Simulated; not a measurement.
**Strength of the Zn–C bond: C2H6OZn → CH3OZn + CH3**

Gas-phase species: C2H6OZn `C[O][Zn][CH3]`, singlet; CH3OZn `C[O][Zn]`, doublet; CH3 (methyl radical) `[CH3]`, doublet. 

Shapes, held fixed at every level: PBE0-D4/def2-TZVP. Programs: an electronic-structure code. Electronic energies: no zero-point or thermal term.

```
              level                    kind  ΔE (kJ/mol) core time (sum over the molecules)
      HF/def2-TZVPP            Hartree–Fock       +182.6                                  –
   SPW92/def2-TZVPP                     LDA       +382.4                              9.4 s
  PBE-D4/def2-TZVPP                     GGA       +315.1                               17 s
B3LYP-D4/def2-TZVPP           global hybrid       +297.5                               29 s
BHLYP-D4/def2-TZVPP           global hybrid       +288.2                               19 s
 wB97X-V/def2-TZVPP  range-separated hybrid       +329.7                               40 s
 wB97M-V/def2-TZVPP  range-separated hybrid       +325.9                               72 s
```

wB97M-V/def2-TZVPP gives ΔE = +325.9 kJ/mol; the levels span +182.6 to +382.4. The median of the levels is +315.1. Hartree–Fock misses the correlation of the pair that is broken and comes out low. No measured value is set beside it here. Open shells run unrestricted. Relativity is left out for Zn. Core time is wall time times threads, on shared x86 and Arm servers, and rough.

Timing: 23 timed runs behind this (inputs of 4 to 10 atoms) took 0.25 to 27 s of wall time each (median 3.1 s), on 2 to 4 threads of AMD EPYC 7R13 or Intel Xeon 6975P-C (where recorded), plus one NVIDIA H100 GPU for one of the runs. Some hosts and some GPUs were shared, so the times are rough. The program was a development build.
